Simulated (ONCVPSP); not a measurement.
PBEsol ONCV dataset for Ru (Z = 44), non-relativistic all-electron reference.

| Quantity | Value |
| --- | --- |
| Element | Ru (Z = 44) |
| Generator | ONCVPSP 4.0.1 |
| Type | optimised norm-conserving Vanderbilt (ONCV) |
| Functional | PBEsol |
| Relativity | non-relativistic |
| Frozen core | [Ar] 3d10 |
| Valence charge | 16 |
| Reference configuration | 4s2 4p6 4d8 |
| Partial waves | 4s: rc 1.20 bohr, ncon 3, nbas 8, qcut 5.2 1/bohr, 2 projectors, debl 2 Ha; 4p: rc 1.80 bohr, ncon 5, nbas 8, qcut 8.1 1/bohr, 1 projector; 4d: rc 1.75 bohr, ncon 4, nbas 8, qcut 9.5 1/bohr, 2 projectors, debl 3.6 Ha; f scattering state at 0.42 Ha: rc 1.50 bohr, ncon 4, nbas 8, qcut 7.4 1/bohr, 2 projectors, debl 0.5 Ha |
| Local potential | polynomial inside 1.00 bohr (lpopt 5, dvloc0 3 Ha) |
| Core correction | polynomial model core, fcfact 0.55 |

In the s channel the program set the typed energies aside and used -2.512, 0.250 Ha.

All-electron outer shells of the reference configuration (PBEsol, non-relativistic, ld1.x):

```
shell  level (eV)  outermost node (bohr)  outermost maximum (bohr)
   4s      -68.36                   0.50                      0.94
   4p      -42.26                   0.49                      0.99
   4d       -3.19                   0.48                      1.23
```

(1) What does a ghost test show?

(2) Tests: 4s2 4p6 4d7 5s1; 4s2 4p6 4d7; 4s2 4p6 4d6; 4s2 4p6 4d7 5s0.5. Which has the largest error in its energy relative to the reference configuration, and how large is it?

Answers

(1) No bound ghost flagged; GHOST(+) flagged for s at 195.4 eV.

(2) 4s2 4p6 4d7 5s1, with -1.3 meV (all-electron minus pseudo) on +0.90 eV.

The ONCVPSP run behind this took 4.6 s of wall time on one thread (processor not recorded).
